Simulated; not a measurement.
`[OH][SnH]([Cl])[Cl]` + `C[O][Cd][F]` → `C[O][SnH]([OH])[Cl]` + `[F][Cd][Cl]`  (redistribution)

Isolated molecules relaxed with PBE0-D4/def2-TZVP; ΔE leaves out vibrations. CBS: MP2 limit from def2 TZ/QZ plus the TZ coupled-cluster correction, frozen cores. DFT in def2-TZVPP. Elements past krypton have def2 core potentials. For Cd, Sn outer-core shells are correlated without core-valence functions, which leaves a few kJ/mol of doubt a bond. One conformer a species, not always the lowest.

CCSD(T)/CBS gives -14.7 kcal/mol.

(1) Another level gave -12.8 kcal/mol. Which?
A. PBE0-D4/def2-TZVPP
B. HF/def2-TZVPP
C. ωB97X-V/def2-TZVPP
D. PBE/def2-TZVPP

Largest T1 diagnostic among the species: 0.018.

## Answers

(1) A. PBE0-D4 -12.8, ωB97X-V -13.7, PBE -10.3, HF/def2-TZVPP -17.4 kcal/mol.

In def2-TZVPP, CCSD(T) changes the Hartree–Fock value by +4.0 kcal/mol (the triples alone add +0.6 kcal/mol) and MP2 changes it by +4.4 kcal/mol. From PBE to PBE0 (25 % exact exchange), in def2-TZVPP and without D4, ΔE moves by −2.2 kcal/mol.

CCSD(T)/CBS has its own doubt, a few kJ/mol and more with outer-core shells, so smaller differences from it don't rank the levels.

Wall times of runs on species here (3 to 10 atoms): PBE0-D4/def2-TZVPP single point (4 runs), 1.7 to 7.5 s each; PBE0-D4/def2-TZVP vibrational analysis (2 runs), 26 s to 2.3 min each. They ran on 2 to 4 threads of AMD EPYC 7R13 (where recorded). Some hosts were shared, and the program was a development build.
